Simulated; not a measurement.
`C=[CH][In]([F])[Cl]` + `O=C/C=C\O` → `[F][In-]1([Cl])[O]C=CC=[O+]1` + `C=C`  (ligand exchange at the In–C bond)

Computed with an electronic-structure code on PBE0-D4/def2-TZVP structures; ΔE is electronic, products minus reactants. CBS: MP2 limit from def2 TZ/QZ plus the TZ coupled-cluster correction, frozen cores. This one scheme is used for every species. DFT in def2-TZVPP. B3LYP here is the variant with VWN-RPA as its local correlation; programs differ in this. Elements past krypton have def2 core potentials. For In outer-core shells are correlated without core-valence functions, which leaves a few kJ/mol of doubt a bond. Each species was taken in one conformer, which may not be the lowest.

Is it downhill or uphill in electronic energy at CCSD(T)/CBS, and by how much? (An estimate is asked.)

Computed: Downhill: ΔE = -138.2 kJ/mol.

What do these levels give: LDA (SPW92), BLYP-D4, B3LYP-D4, CAM-B3LYP-D4, revPBE, r2SCAN, B3LYP, SCS-MP2/def2-TZVPP, MP2/def2-QZVPP, HF/CBS(def2), MP2/CBS(def2), CCSD/CBS(def2)? (Best estimate.)

The program gave: LDA (SPW92) -97.5, BLYP-D4 -118.4, B3LYP-D4 -128.0, CAM-B3LYP-D4 -132.7, revPBE -101.0, r2SCAN -126.4, B3LYP -120.3, SCS-MP2/def2-TZVPP -131.5, MP2/def2-QZVPP -130.0, HF/CBS(def2) -167.8, MP2/CBS(def2) -132.5, CCSD/CBS(def2) -141.6 kJ/mol.

What do rigid-rotor, harmonic-oscillator terms from PBE0-D4/def2-TZVP frequencies (298.15 K, 1 bar) make of the CCSD(T)/CBS value? (Estimate.)

Computed: ΔZPE = -1.3 kJ/mol, ΔH = -138.1 kJ/mol, ΔS = -27 J/(mol·K), ΔG = -130.1 kJ/mol. Modes under 50 cm⁻¹ make the entropy rough.

Largest T1 diagnostic among the species: 0.018.

From r2SCAN to r2SCAN0 (25 % exact exchange), in def2-TZVPP and without D4, ΔE moves by −4.7 kJ/mol. At CCSD(T), def2-SVP lies −12.9 kJ/mol from the extrapolated value and def2-TZVPP +6.9 kJ/mol.

Wall times of runs on species here (6 to 11 atoms): BLYP-D4/def2-TZVPP single point (4 runs), 0.5 to 7.5 s each on 2 to 4 threads, plus one NVIDIA H100 GPU for one of the runs; PBE0-D4/def2-TZVP vibrational analysis (4 runs), 12 s to 2.3 min each on 2 to 4 threads, plus one NVIDIA H100 GPU for one of the runs. The processor was AMD EPYC 7R13 (where recorded). Some hosts and some GPUs were shared, so the times are rough. The program was a development build.
